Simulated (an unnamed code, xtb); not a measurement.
Molecule: MgCl (charge +1, singlet). SMILES: [Mg+][Cl]

Atoms: Mg1, Cl2. Bonds: Mg1-Cl2.

Optimised bond lengths (Å) and angles (degrees) at several levels: GFN-FF with xtb; HF/def2-TZVP with the unnamed code; PBE/def2-TZVP with the unnamed code; r2SCAN/def2-TZVP with the unnamed code; B3LYP-D3(BJ)/def2-TZVP with the unnamed code; PBE0/def2-TZVP with the unnamed code; wB97X-V/def2-TZVP with the unnamed code.

```
coordinate  GFN-FF  HF/def2-TZVP  PBE/def2-TZVP  r2SCAN/def2-TZVP  B3LYP-D3(BJ)/def2-TZVP  PBE0/def2-TZVP  wB97X-V/def2-TZVP
----------  ------  ------------  -------------  ----------------  ----------------------  --------------  -----------------
Mg1-Cl2      2.400         2.109          2.125             2.110                     ___           2.108              2.106
```

Q: What belongs in the gaps?

A: 
- Mg1-Cl2, B3LYP-D3(BJ)/def2-TZVP: 2.118
